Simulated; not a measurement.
All-electron atom: Ds in [Hg] 5f14 6p4 6d9 7s1 7d2 (a chosen configuration; the ground configuration is not known).

Calculated with a radial shooting solver on a logarithmic mesh with Libxc functionals: scalar-relativistic Kohn-Sham, r2SCAN, spin-polarised, spherical densities, finite nucleus; open shells are filled with parallel spins first (spin-orbit coupling, left out, can overturn this in heavy ions); meta-GGA in the generalised Kohn-Sham scheme; Fermi nuclear charge, rms radius 6.05 fm (estimated from 0.836 A^(1/3) + 0.57 fm).

Energy parts (hartree):
total: -44675.5757
kinetic: 58214.4656
electron-nucleus: -118182.7118
Hartree: 15950.5465
exchange-correlation: -657.8760

Orbitals (lengths in bohr, moments of r in powers of bohr; r(max) is where P^2 peaks):
orbital  occ.  eigenvalue (hartree)       <r^4>      <r^2>   <1/r>    r(max)
1s up       1             -6729.628   6.992e-08  0.0001500   178.5  0.005533
1s down     1             -6729.618   6.992e-08  0.0001500   178.5  0.005533
2s up       1             -1359.720   8.615e-06   0.002184   42.19   0.03554
2s down     1             -1359.715   8.615e-06   0.002184   42.19   0.03554
2p up       3             -1035.034  0.00001010   0.002233   30.61   0.03264
2p down     3             -1035.026  0.00001010   0.002233   30.61   0.03264
3s up       1             -363.5747   0.0003056    0.01417   15.11    0.1026
3s down     1             -363.5706   0.0003056    0.01417   15.11    0.1026
3p up       3             -276.5180   0.0004421    0.01679   11.97    0.1105
3p down     3             -276.5139   0.0004421    0.01679   11.97    0.1105
3d up       5             -221.4099   0.0003559    0.01432   10.80   0.09155
3d down     5             -221.4041   0.0003558    0.01432   10.80   0.09155
4s up       1             -103.3995    0.005723    0.06340   6.605    0.2274
4s down     1             -103.3897    0.005723    0.06340   6.605    0.2274
4p up       3             -75.15546    0.009100    0.07935   5.433    0.2528
4p down     3             -75.14692    0.009097    0.07934   5.433    0.2528
4d up       5             -54.08278     0.01111    0.08570   4.863    0.2556
4d down     5             -54.07279     0.01111    0.08569   4.863    0.2556
4f up       7             -34.24525     0.01029    0.07807   4.502    0.2162
4f down     7             -34.23535     0.01028    0.07805   4.502    0.2162
5s up       1             -26.68408     0.08548     0.2484   3.101    0.4556
5s down     1             -26.65713     0.08554     0.2485   3.100    0.4557
5p up       3             -17.41294      0.1532     0.3300   2.560    0.5189
5p down     3             -17.39237      0.1529     0.3299   2.559    0.5191
5d up       5              -9.80151      0.2672     0.4265   2.184    0.5712
5d down     5              -9.77915      0.2646     0.4250   2.186    0.5714
6s up       1              -5.10893       1.576      1.058   1.398    0.9125
6s down     1              -5.00225       1.545      1.048   1.409    0.9091
5f up       7              -2.79260      0.7275     0.6535   1.736    0.6383
5f down     7              -2.75260      0.7039     0.6447   1.744    0.6373
6p up       3              -2.65277       3.922      1.645   1.082     1.103
6p down     1              -2.52300       3.921      1.643   1.084     1.101
6d up       5              -0.76095       17.19      3.260  0.7605     1.426
7s up       1              -0.70366       51.43      5.909  0.5590     2.057
6d down     4              -0.65706       18.68      3.375  0.7479     1.434
7s down     0              -0.62835       54.57      6.084  0.5483     2.074
7d up       2              -0.04511        5383      58.02  0.1691     6.029

The highest occupied level is 7d up at -1.228 eV. The configuration is held as typed, so some empty levels lie below it. Spin moment in Bohr magnetons: 6. The density falls to 0.001 e/bohr^3 at r = 5.01 bohr.

The run behind this took 0.44 s (wall time) on one thread (processor not recorded).
